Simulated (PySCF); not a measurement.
Ga(H)2(Me)(PH3) (CH8GaP), SMILES P.[CH3][GaH2] (of its parts, which are bonded in the computed structure), neutral, multiplicity 1.

Geometry optimised at r2SCAN-D4/def2-SVP. The structure was generated by enumeration; whether it is a known compound was not checked.

Two levels are set side by side: PBE/def2-TZVP (PySCF) and B3LYP/def2-TZVP (PySCF). Same geometry, gas phase. Differences are taken from unrounded values.

```tsv
quantity	B3LYP
orbital gap (eV)	6.84
highest occupied level (eV)	-7.22
lowest empty level (eV)	-0.38
dipole moment (D)	3.59
mean polarisability (bohr³)	74.1
```

### Question
What does PBE give, and how far is it from B3LYP? (The exact figures need the calculation; the answer reports its results.)

### Answer

```tsv
quantity	PBE	PBE minus B3LYP
orbital gap (eV)	5.20	-1.64
highest occupied level (eV)	-6.24	0.98
lowest empty level (eV)	-1.04	-0.66
dipole moment (D)	3.54	-0.06
mean polarisability (bohr³)	76.6	2.6
```

PBE's occupied levels lie high since its potential decays too fast outside the molecule; exact exchange lowers them and widens the gap. Loosely held outer electrons make PBE densities more polarisable. Differences between two approximate levels are no errors against the true value.

Rough cost on one machine, each run with all the roots and properties that it gave: B3LYP against PBE within a factor of 2.
